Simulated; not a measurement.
Reactions of C2H7FSSi, SMILES `FC[SiH2]CS`.

Program: an electronic-structure code. Geometries: PBE0-D4/def2-TZVP. ΔE: electronic, gas phase. CBS: MP2 limit from def2 TZ/QZ plus the TZ coupled-cluster correction, frozen cores. This one scheme is used for every species. DFT in def2-TZVPP. B3LYP here is the variant with VWN-RPA as its local correlation; programs differ in this. Triplets are unrestricted, without spin–orbit coupling. def2 core potentials past Kr. For I, Se outer-core shells are correlated without core-valence functions, which leaves a few kJ/mol of doubt a bond. Scalar relativity is left out up to krypton. Each species was taken in one conformer, which may not be the lowest. Close contacts that the SMILES don't draw, and that count in the energies: Al···F 2.01 Å in `FC[SiH2][NH][AlH2]`.

```json
{"reaction": "`FC[SiH2]CS` + CH₃OH → `CO[SiH2]CF` + CH₃SH", "CCSD(T)/CBS(def2) (kJ/mol)": "?"}
{"reaction": "`FC[SiH2]CS` → `C[Si](C)(F)S`", "CCSD(T)/CBS(def2) (kJ/mol)": "-386"}
{"reaction": "`FC[SiH2]CS` → `[CH2]` (triplet) + `FC[SiH2]S`", "CCSD(T)/CBS(def2) (kJ/mol)": "362"}
{"reaction": "`FC[SiH2]CS` + `[NH2][AlH2]` → `FC[SiH2][NH][AlH2]` + CH₃SH", "CCSD(T)/CBS(def2) (kJ/mol)": "?"}
{"reaction": "`FC[SiH2]CS` + `CCOC=O` → `O=C[SiH2]CS` + `CCOCF`", "CCSD(T)/CBS(def2) (kJ/mol)": "76"}
{"reaction": "`FC[SiH2]CS` → `C[SiH2]C(F)S`", "CCSD(T)/CBS(def2) (kJ/mol)": "-22"}
{"reaction": "`FC[SiH2]CS` + `[SiH3][SiH2]S` → `[SiH3][SiH2]SCS` + `FC[SiH3]`", "CCSD(T)/CBS(def2) (kJ/mol)": "47"}
{"reaction": "`FC[SiH2]CS` + HI → `FC[SiH2]CI` + H₂S", "CCSD(T)/CBS(def2) (kJ/mol)": "-17"}
{"reaction": "`FC[SiH2]CS` + HI → `FC[SiH2]I` + CH₃SH", "CCSD(T)/CBS(def2) (kJ/mol)": "-87"}
{"reaction": "`FC[SiH2]CS` + `B[SeH]` → `B[Se]CF` + `[SiH3]CS`", "CCSD(T)/CBS(def2) (kJ/mol)": "?"}
```

Question: Fill in the missing values. (Estimate.)

Answer: Computed: `FC[SiH2]CS` + CH₃OH → `CO[SiH2]CF` + CH₃SH: -92.9 kJ/mol; `FC[SiH2]CS` + `[NH2][AlH2]` → `FC[SiH2][NH][AlH2]` + CH₃SH: -81.7 kJ/mol; `FC[SiH2]CS` + `B[SeH]` → `B[Se]CF` + `[SiH3]CS`: +24.3 kJ/mol.

Largest T1 diagnostic: 0.014, for `CCOC=O`.

Wall-clock times of runs on species here (2 to 13 atoms): PBE0-D4/def2-TZVPP single point (23 runs), 0.25 to 5.5 s each on 2 to 4 threads; PBE0-D4/def2-TZVP relaxation (23 runs), 0.6 to 87 s each on 2 to 4 threads, plus one NVIDIA H100 GPU for one of the runs; PBE0-D4/def2-TZVP vibrational analysis (16 runs), 1.9 s to 3.7 min each on 2 to 4 threads; CCSD(T)/def2-TZVPP single point (23 runs), 0.3 s to 5.9 min each on 2 to 4 threads, plus one NVIDIA H100 GPU for one of the runs. They ran on various AMD EPYC, Arm Neoverse and Intel Xeon processors (where recorded). Some hosts and some GPUs were shared, and the program was a development build.
